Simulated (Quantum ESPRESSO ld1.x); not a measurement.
Input file for ld1.x (Quantum ESPRESSO 7.5):

```
 &input
    atom='Ac',
    iswitch=1,
    rel=2,
    dft='WC',
    config='[Hg] 6p5 5f1 7s0 6d0 7p0 6f0',
    rel_dist='average',
    verbosity='high',
    lsmall=.true.,
    prefix='ld1',
    max_out_wfc=37,
    file_charge='ld1.rho',
 /
```

Command: `OMP_NUM_THREADS=1 ld1.x < ld1.in > ld1.out`

It prints (banner and zero overlaps left out):

```
     Program LD1 v.7.5 starts

     --------------------------- All-electron run ----------------------------

     dirac relativistic calculation

     atomic number is 89.00
     dft =WC   lsd =0 sic =0 latt =0  beta=0.20 tr2=1.0E-14
     Exchange-correlation= WC
                           (   1   4  11   4   0   0   0)
     mesh =2137 r(mesh) =  99.42103 a.u. xmin = -8.00 dx = 0.00800
     1 Ry =  13.60569312 eV, c = 137.03599908

     n l j   nl                  e(Ry)          e(Ha)          e(eV)
     Spin orbit split results
     1 0 0.5 1S 1( 2.00)   -7857.310927253   -3928.655463626-106904.1612481
     2 0 0.5 2S 1( 2.00)   -1450.150961237    -725.075480618 -19730.3089606
     2 1 0.5 2P 1( 2.00)   -1396.713929017    -698.356964509 -19003.2610988
     2 1 1.5 2P 1( 4.00)   -1157.716636840    -578.858318420 -15751.5372842
     3 0 0.5 3S 1( 2.00)    -362.645664331    -181.322832165  -4934.0456213
     3 1 0.5 3P 1( 2.00)    -338.425604709    -169.212802355  -4604.5149226
     3 1 1.5 3P 1( 4.00)    -283.851846272    -141.925923136  -3862.0011128
     4 0 0.5 4S 1( 2.00)     -91.207117217     -45.603558608  -1240.9360475
     4 1 0.5 4P 1( 2.00)     -80.419701792     -40.209850896  -1094.1657836
     4 1 1.5 4P 1( 4.00)     -66.437554671     -33.218777335   -903.9289807
     3 2 1.5 3D 1( 4.00)    -245.096992023    -122.548496012  -3334.7144588
     3 2 2.5 3D 1( 6.00)    -233.844039900    -116.922019950  -3181.6102455
     5 0 0.5 5S 1( 2.00)     -20.729441649     -10.364720825   -282.0384217
     5 1 0.5 5P 1( 2.00)     -16.672585549      -8.336292774   -226.8420825
     5 1 1.5 5P 1( 4.00)     -13.533815655      -6.766907828   -184.1369426
     4 2 1.5 4D 1( 4.00)     -49.139339483     -24.569669742   -668.5747733
     4 2 2.5 4D 1( 6.00)     -46.548978898     -23.274489449   -633.3311221
     6 0 0.5 6S 1( 2.00)      -4.513474442      -2.256737221    -61.4089482
     5 2 1.5 5D 1( 4.00)      -7.639193764      -3.819596882   -103.9365261
     5 2 2.5 5D 1( 6.00)      -7.186797012      -3.593398506    -97.7813547
     4 3 2.5 4F 1( 6.00)     -23.878105350     -11.939052675   -324.8781738
     4 3 3.5 4F 1( 8.00)     -23.225771740     -11.612885870   -316.0027228
     6 1 0.5 6P 1( 1.67)      -3.382542391      -1.691271195    -46.0218337
     6 1 1.5 6P 1( 3.33)      -2.871181514      -1.435590757    -39.0644146
     5 3 2.5 5F 1( 0.43)      -1.507153458      -0.753576729    -20.5058674
     5 3 3.5 5F 1( 0.57)      -1.470817757      -0.735408878    -20.0114950
     7 0 0.5 7S 1( 0.00)      -1.487209347      -0.743604673    -20.2345140
     6 2 1.5 6D 1( 0.00)      -1.553291235      -0.776645617    -21.1336039
     6 2 2.5 6D 1( 0.00)      -1.504454764      -0.752227382    -20.4691498
     7 1 0.5 7P 1( 0.00)      -1.184957306      -0.592478653    -16.1221655
     7 1 1.5 7P 1( 0.00)      -1.076766576      -0.538383288    -14.6501556
     6 3 2.5 6F 1( 0.00)      -0.627226019      -0.313613009     -8.5338447
     6 3 3.5 6F 1( 0.00)      -0.622337662      -0.311168831     -8.4673352
     Averaged results
     1 0     1S 1( 2.00)   -7857.310927253   -3928.655463626-106904.1612481
     2 0     2S 1( 2.00)   -1450.150961237    -725.075480618 -19730.3089606
     2 1     2P 1( 6.00)   -1237.382400899    -618.691200450 -16835.4452224
     3 0     3S 1( 2.00)    -362.645664331    -181.322832165  -4934.0456213
     3 1     3P 1( 6.00)    -302.043099084    -151.021549542  -4109.5057161
     4 0     4S 1( 2.00)     -91.207117217     -45.603558608  -1240.9360475
     4 1     4P 1( 6.00)     -71.098270378     -35.549135189   -967.3412483
     3 2     3D 1(10.00)    -238.345220749    -119.172610375  -3242.8519308
     5 0     5S 1( 2.00)     -20.729441649     -10.364720825   -282.0384217
     5 1     5P 1( 6.00)     -14.580072286      -7.290036143   -198.3719892
     4 2     4D 1(10.00)     -47.585123132     -23.792561566   -647.4285826
     6 0     6S 1( 2.00)      -4.513474442      -2.256737221    -61.4089482
     5 2     5D 1(10.00)      -7.367755712      -3.683877856   -100.2434232
     4 3     4F 1(14.00)     -23.505343287     -11.752671644   -319.8064875
     6 1     6P 1( 5.00)      -3.041635140      -1.520817570    -41.3835543
     5 3     5F 1( 1.00)      -1.486390200      -0.743195100    -20.2233689
     7 0     7S 1( 0.00)      -1.487209347      -0.743604673    -20.2345140
     6 2     6D 1( 0.00)      -1.523989353      -0.761994676    -20.7349315
     7 1     7P 1( 0.00)      -1.112830152      -0.556415076    -15.1408256
     6 3     6F 1( 0.00)      -0.624432672      -0.312216336     -8.4958393

     final scf error:  5.7E-15 reached in  42 iterations

     Etot =  -51564.997414 Ry,  -25782.498707 Ha, -701577.530701 eV

     Ekin =   62195.097474 Ry,   31097.548737 Ha,  846207.409983 eV
     Encl = -132106.070263 Ry,  -66053.035132 Ha,-1797394.651683 eV
     Eh   =   19242.946029 Ry,    9621.473015 Ha,  261813.618457 eV
     Exc  =    -896.970654 Ry,    -448.485327 Ha,  -12203.907459 eV

     normalization and overlap integrals

     s(1S/1S) =  1.000000  <r> =   0.0143  <r2> =    0.0003  r(max) =   0.0086
     LC norm =  0.88186608 + SC norm =  0.11813392 =  1.00000000
     s(2S/2S) =  1.000000  <r> =   0.0594  <r2> =    0.0043  r(max) =   0.0510
     LC norm =  0.97234918 + SC norm =  0.02765082 =  1.00000000
     s(2P/2P) =  1.000000  <r> =   0.0483  <r2> =    0.0030  r(max) =   0.0373
     LC norm =  0.97224389 + SC norm =  0.02775611 =  1.00000000
     s(2P/2P) =  1.000000  <r> =   0.0581  <r2> =    0.0041  r(max) =   0.0452
     LC norm =  0.97623833 + SC norm =  0.02376167 =  1.00000000
     s(3S/3S) =  1.000000  <r> =   0.1546  <r2> =    0.0275  r(max) =   0.1442
     LC norm =  0.99056237 + SC norm =  0.00943763 =  1.00000000
     s(3P/3P) =  1.000000  <r> =   0.1455  <r2> =    0.0248  r(max) =   0.1331
     LC norm =  0.99061441 + SC norm =  0.00938559 =  1.00000000
     s(3P/3P) =  1.000000  <r> =   0.1632  <r2> =    0.0310  r(max) =   0.1501
     LC norm =  0.99178559 + SC norm =  0.00821441 =  1.00000000
     s(4S/4S) =  1.000000  <r> =   0.3375  <r2> =    0.1287  r(max) =   0.3209
     LC norm =  0.99662629 + SC norm =  0.00337371 =  1.00000000
     s(4P/4P) =  1.000000  <r> =   0.3365  <r2> =    0.1290  r(max) =   0.3183
     LC norm =  0.99672758 + SC norm =  0.00327242 =  1.00000000
     s(4P/4P) =  1.000000  <r> =   0.3724  <r2> =    0.1576  r(max) =   0.3504
     LC norm =  0.99717955 + SC norm =  0.00282045 =  1.00000000
     s(3D/3D) =  1.000000  <r> =   0.1410  <r2> =    0.0233  r(max) =   0.1162
     LC norm =  0.99189413 + SC norm =  0.00810587 =  1.00000000
     s(3D/3D) =  1.000000  <r> =   0.1463  <r2> =    0.0250  r(max) =   0.1209
     LC norm =  0.99219311 + SC norm =  0.00780689 =  1.00000000
     s(5S/5S) =  1.000000  <r> =   0.7147  <r2> =    0.5712  r(max) =   0.6753
     LC norm =  0.99896204 + SC norm =  0.00103796 =  1.00000000
     s(5P/5P) =  1.000000  <r> =   0.7480  <r2> =    0.6286  r(max) =   0.6972
     LC norm =  0.99905411 + SC norm =  0.00094589 =  1.00000000
     s(5P/5P) =  1.000000  <r> =   0.8286  <r2> =    0.7709  r(max) =   0.7675
     LC norm =  0.99920406 + SC norm =  0.00079594 =  1.00000000
     s(4D/4D) =  1.000000  <r> =   0.3710  <r2> =    0.1587  r(max) =   0.3394
     LC norm =  0.99738654 + SC norm =  0.00261346 =  1.00000000
     s(4D/4D) =  1.000000  <r> =   0.3820  <r2> =    0.1680  r(max) =   0.3504
     LC norm =  0.99749806 + SC norm =  0.00250194 =  1.00000000
     s(6S/6S) =  1.000000  <r> =   1.5972  <r2> =    2.8446  r(max) =   1.4672
     LC norm =  0.99975684 + SC norm =  0.00024316 =  1.00000000
     s(5D/5D) =  1.000000  <r> =   0.9465  <r2> =    1.0193  r(max) =   0.8448
     LC norm =  0.99939099 + SC norm =  0.00060901 =  1.00000000
     s(5D/5D) =  1.000000  <r> =   0.9764  <r2> =    1.0848  r(max) =   0.8723
     LC norm =  0.99942368 + SC norm =  0.00057632 =  1.00000000
     s(4F/4F) =  1.000000  <r> =   0.3761  <r2> =    0.1666  r(max) =   0.3010
     LC norm =  0.99784309 + SC norm =  0.00215691 =  1.00000000
     s(4F/4F) =  1.000000  <r> =   0.3817  <r2> =    0.1714  r(max) =   0.3034
     LC norm =  0.99788855 + SC norm =  0.00211145 =  1.00000000
     s(6P/6P) =  1.000000  <r> =   1.7855  <r2> =    3.5679  r(max) =   1.6150
     LC norm =  0.99980638 + SC norm =  0.00019362 =  1.00000000
     s(6P/6P) =  1.000000  <r> =   1.9929  <r2> =    4.4396  r(max) =   1.8065
     LC norm =  0.99984332 + SC norm =  0.00015668 =  1.00000000
     s(5F/5F) =  1.000000  <r> =   1.7169  <r2> =    3.5967  r(max) =   1.2503
     LC norm =  0.99979540 + SC norm =  0.00020460 =  1.00000000
     s(5F/5F) =  1.000000  <r> =   1.7565  <r2> =    3.7650  r(max) =   1.2704
     LC norm =  0.99980430 + SC norm =  0.00019570 =  1.00000000
     s(7S/7S) =  1.000000  <r> =   3.5024  <r2> =   13.6054  r(max) =   3.2916
     LC norm =  0.99994047 + SC norm =  0.00005953 =  1.00000000
     s(6D/6D) =  1.000000  <r> =   2.7009  <r2> =    8.2279  r(max) =   2.3522
     LC norm =  0.99991442 + SC norm =  0.00008558 =  1.00000000
     s(6D/6D) =  1.000000  <r> =   2.7799  <r2> =    8.7114  r(max) =   2.4287
     LC norm =  0.99991865 + SC norm =  0.00008135 =  1.00000000
     s(7P/7P) =  1.000000  <r> =   4.0108  <r2> =   17.8508  r(max) =   3.8014
     LC norm =  0.99995337 + SC norm =  0.00004663 =  1.00000000
     s(7P/7P) =  1.000000  <r> =   4.3592  <r2> =   21.0693  r(max) =   4.1511
     LC norm =  0.99995941 + SC norm =  0.00004059 =  1.00000000
     s(6F/6F) =  1.000000  <r> =   5.3905  <r2> =   32.9000  r(max) =   4.9104
     LC norm =  0.99996767 + SC norm =  0.00003233 =  1.00000000
     s(6F/6F) =  1.000000  <r> =   5.4388  <r2> =   33.5133  r(max) =   4.9896
     LC norm =  0.99996778 + SC norm =  0.00003222 =  1.00000000

     LC charge = 85.31365398 + SC charge =  0.68634602 = 86.00000000

     ------------------------ End of All-electron run ------------------------
```

Run on one thread of a shared host, so times are rough (Intel(R) Xeon(R) Processor @ 2.60GHz): 0.97 s of CPU time, 2.8 s wall, 42 iterations on 2137 mesh points.
